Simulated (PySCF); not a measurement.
`CC[P@@H](=S)C#CPC`, C5H10P2S

Molfile (atoms numbered from 1):
```
C5H10P2S
     RDKit          3D

 18 17  0  0  0  0  0  0  0  0999 V2000
   -2.6300   -0.1223   -1.1978 C   0  0  0  0  0  0  0  0  0  0  0  0
   -2.4182   -0.7331    0.1783 C   0  0  0  0  0  0  0  0  0  0  0  0
   -1.3678    0.3144    1.2635 P   0  0  1  0  0  5  0  0  0  0  0  0
   -1.0742   -0.3329    3.0608 S   0  0  0  0  0  0  0  0  0  0  0  0
    0.1033    0.5773    0.3353 C   0  0  0  0  0  0  0  0  0  0  0  0
    1.2459    0.6745   -0.0606 C   0  0  0  0  0  0  0  0  0  0  0  0
    2.8098    0.7642   -0.8753 P   0  0  0  0  0  0  0  0  0  0  0  0
    3.7273   -0.3668    0.2749 C   0  0  0  0  0  0  0  0  0  0  0  0
   -1.6732    0.0599   -1.6840 H   0  0  0  0  0  0  0  0  0  0  0  0
   -3.1621    0.8240   -1.1201 H   0  0  0  0  0  0  0  0  0  0  0  0
   -3.2141   -0.7948   -1.8223 H   0  0  0  0  0  0  0  0  0  0  0  0
   -3.3667   -0.8844    0.7041 H   0  0  0  0  0  0  0  0  0  0  0  0
   -1.9199   -1.7069    0.1141 H   0  0  0  0  0  0  0  0  0  0  0  0
   -1.9785    1.5688    1.1464 H   0  0  0  0  0  0  0  0  0  0  0  0
    3.1703    1.9574   -0.2279 H   0  0  0  0  0  0  0  0  0  0  0  0
    4.7954   -0.2637    0.0891 H   0  0  0  0  0  0  0  0  0  0  0  0
    3.4365   -1.3964    0.0684 H   0  0  0  0  0  0  0  0  0  0  0  0
    3.5075   -0.1328    1.3148 H   0  0  0  0  0  0  0  0  0  0  0  0
  1  2  1  0
  2  3  1  0
  3  4  2  0
  3  5  1  0
  5  6  3  0
  6  7  1  0
  7  8  1  0
  1  9  1  0
  1 10  1  0
  1 11  1  0
  2 12  1  0
  2 13  1  0
  3 14  1  1
  7 15  1  0
  8 16  1  0
  8 17  1  0
  8 18  1  0
M  END
```

Level of theory: PySCF 2.14.0, GIAO PBE/pcSseg-1 magnetisability, rotational g tensor and spin-rotation constants, non-relativistic, gas phase. Geometry: GFN2-xTB.

(1) Give the nuclear spin-rotation constants along the inertial axes (H = +C I·J) beside the isotropic shieldings.

(2) How do the rotational constants and the g tensor change when H9, H10, H11, H12, H13, H14, H15, H16, H17, H18 are replaced by deuterium?

Answers

(1) Rotational constants 1.6178, 0.5641, 0.4470 GHz. A star marks the isotopologue with that one atom substituted, in its own axes.
```
atom  isotope  Caa (kHz)  Cbb (kHz)  Ccc (kHz)  mean (kHz)  σ (ppm)
  P3      31P      2.823      0.645      0.802       1.423    327.2
  P7      31P      1.940      0.680      0.623       1.081    447.5
  H9       1H      0.028     -0.055     -0.053      -0.027     30.3
 H10       1H     -0.163     -0.057     -0.003      -0.074     30.7
 H11       1H     -0.150     -0.028     -0.026      -0.068     30.3
 H12       1H      0.064     -0.066     -0.051      -0.018     29.6
 H13       1H     -0.173     -0.066      0.013      -0.075     29.7
 H14       1H     -0.116     -0.046      0.026      -0.045     23.9
 H15       1H     -0.159     -0.041      0.008      -0.064     27.1
 H16       1H      0.018     -0.061     -0.052      -0.032     30.7
 H17       1H     -0.171     -0.062      0.005      -0.076     30.3
 H18       1H     -0.120     -0.009     -0.043      -0.058     29.4
  C1     13C*      0.223      0.075      0.062       0.120    171.6
  C2     13C*      0.311      0.090      0.085       0.162    142.6
  S4     33S*      0.212      0.116      0.081       0.136    681.0
  C5     13C*      0.110      0.219      0.174       0.168     77.9
  C6     13C*      0.156      0.220      0.182       0.186     66.9
  C8     13C*      0.196      0.073      0.064       0.111    174.8
```
For the geometry as given, no vibrational averaging.

(2) Constants 1.4064, 0.5088, 0.4054 GHz; g -0.0149, -0.0023, -0.0046, against -0.0160, -0.0029, -0.0050 before.

The PySCF run behind this (18 atoms in its input) needed 55 s (wall time) on one thread of Arm Neoverse V1, with a peak memory of 0.72 GiB. The host was shared with other jobs, which can slow a run.
